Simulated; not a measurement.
`C=C(F)BO` + `O[SiH2]O` → `C=C(F)[SiH](O)O` + `BO`  (formal exchange of groups at a C–B bond)

Isolated molecules relaxed with PBE0-D4/def2-TZVP; ΔE leaves out vibrations. CBS: MP2 limit from def2 TZ/QZ plus the TZ coupled-cluster correction, frozen cores. This one scheme is used for every species. DFT in def2-TZVPP. HSE06 is defined as in plane-wave codes. One conformer a species, not always the lowest.

| level | ΔE (kcal/mol) |
| --- | --- |
| HSE06-D4 | 7.7 |
| BHLYP | 8.3 |

Problem. What does CCSD(T)/CBS give? (Best estimate.)

Solution. The calculation gave: +7.3 kcal/mol. The listed levels differ from it by 0.4, 1.0 kcal/mol.

Largest T1 diagnostic among the species: 0.014.

Leaving LDA and LC-ωPBE aside and taking each functional with its dispersion term where it has one, the values, not all of them listed here, spread over 1.5 kcal/mol, from ωB97M-V to B97M-V. The D4 term adds −1.2 kcal/mol with B3LYP and −0.7 kcal/mol with PBE0; it sums over pairs of atoms, weighted by their polarisabilities, and B3LYP, whose exchange is more repulsive, gets the larger term.

B3LYP here is the variant with VWN-RPA as its local correlation; programs differ in this.

CCSD(T)/CBS has its own doubt, a few kJ/mol and more with outer-core shells, so smaller differences from it don't rank the levels.

Wall times of runs on species here (5 to 11 atoms): HSE06-D4/def2-TZVPP single point, 0.86 s on 2 threads; PBE0-D4/def2-TZVP vibrational analysis (4 runs), 13 s to 2.4 min each on 2 to 4 threads. They ran on Arm Neoverse V1 or Arm Neoverse V2 (where recorded). Some hosts were shared with other jobs. The program was a development build.
